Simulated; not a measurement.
Results of a calculation; reference values are marked as such.
Question: Numerical settings for neutral uranium, [Rn] 5f3 6d1 7s2. Code: a radial shooting solver on a logarithmic mesh with Libxc functionals. Model: scalar-relativistic Kohn-Sham, LDA (Slater exchange, Perdew-Wang correlation), spin-polarised, spherical densities, finite nucleus; open shells are filled with parallel spins first (spin-orbit coupling, left out, can overturn this in heavy ions); Fermi nuclear charge, rms radius 5.8571 fm. The defaults (mesh step 0.008 in ln r, mesh end at 40 bohr or more with all orbitals vanishing there, Anderson mixing 0.5 over 9 steps, residual threshold near 1e-9 with the energy settled to 1e-9 hartree or 1e-11 of itself, here a cap of 94 iterations) give E = -27947.560 hartree and 6d at -2.798 eV in 14 iterations. Times are rough (one thread of a shared host). One setting is changed at a time: mesh step in ln r 0.08; mesh step in ln r 0.05; mesh step in ln r 0.003; residual threshold 0.001; residual threshold 0.01; mixing 0.2; linear mixing, mixing 0.05; linear mixing, mixing 0.5; mixing history 20; iteration cap 8. Which runs fail to converge, and which converge to a wrong energy?

Answer: Not converged within the cap: mesh step in ln r 0.08; linear mixing, mixing 0.05; iteration cap 8. No run marked as converged misses the energy by more than 1 mhartree.

Timing: 13 timed runs behind this (3 unconverged or failed) lasted 0.03 to 2.9 s of wall time each (median 0.3 s), on one thread of Arm Neoverse V2. The machines were shared with other jobs, which can slow a run.
